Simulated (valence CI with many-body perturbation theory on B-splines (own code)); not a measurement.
## Hyperfine factors and g values of Sg LXVI

Computed by configuration interaction combined with many-body perturbation theory (CI+MBPT): five valence electrons over a frozen Dirac-Fock core [Kr], radial functions for each j: 7 s, 7 p, 8 d, 6 f, 4 g, 1 h, with the one-electron correlation potential Σ1, the two-electron term Σ2, the three-electron term Σ3, Breit, model QED; selected CI, second order for the rest (own B-spline code, finite nucleus).

No measured spectrum was set against this ion. As an estimate, large intervals hold to a few tenths of a per cent, small ones and those within an open d or f shell to about a per cent. The list stops below the first excitations out of the core. Only levels of the ground parity were solved; by the run's estimate the other parity begins above the list, which can be wrong where configurations are misplaced.

A/g_I is the dipole constant over the nuclear g factor μ/I (μ in nuclear magnetons, uniformly magnetised nucleus), B/Q the quadrupole constant per barn. Both hold the static response of the core; the bare values leave it out. Large factors of s and p1/2 electrons are usually good to 5 to 10 %; those of open d and f shells near neutrality can be off by tens of per cent, and small factors of p3/2, d and f electrons come from cancelling terms and can be off by a factor of two or in sign, in half-filled shells by more. B is blank for J = 1/2, where it vanishes, and for nearly pure S terms. Energies count from the lowest level.

Levels are named by their leading jj configuration (3d3/2^4 stands for four electrons in 3d with j = 3/2), which in mixed levels can hold well under half, so a name can repeat and another be missing. Letters in brackets count levels of one name in rising energy.

```tsv
Level	E (eV)	g	A/g_I (MHz)	A/g_I bare	B/Q (MHz/b)	B/Q bare
(4d3/2^4 4d5/2) J=5/2	0.00	1.217	39700	42200	91300	87300
(4d3/2^3 4d5/2^2) J=5/2 [a]	109.97	1.311	19700	22900	26500	25000
(4d3/2^3 4d5/2^2) J=7/2 [a]	117.13	1.169	44600	46500	107000	103000
(4d3/2^3 4d5/2^2) J=3/2 [a]	118.41	1.102	62800	64300	81400	78500
(4d3/2^3 4d5/2^2) J=11/2	118.51	1.086	62300	63500	-19900	-20500
(4d3/2^3 4d5/2^2) J=9/2	121.98	1.124	54400	55900	102000	98700
(4d3/2^3 4d5/2^2) J=5/2 [b]	124.61	1.116	56500	58000	-11100	-10500
(4d3/2^3 4d5/2^2) J=7/2 [b]	127.06	1.051	69600	70600	-121000	-117000
(4d3/2^3 4d5/2^2) J=1/2	127.96	1.681	-42400	-35500		
(4d3/2^3 4d5/2^2) J=3/2 [b]	139.67	0.812	113000	112000	-117000	-113000
(4d3/2^2 4d5/2^3) J=5/2	226.15	1.346	9130	12500	2610	2540
(4d3/2^2 4d5/2^3) J=7/2	232.25	1.207	37600	39800	-1450	-1410
```

Time and hardware: the run behind this needed 2.8 min (wall time) on one thread of Arm Neoverse V1. The host was shared with other jobs, which can slow a run.
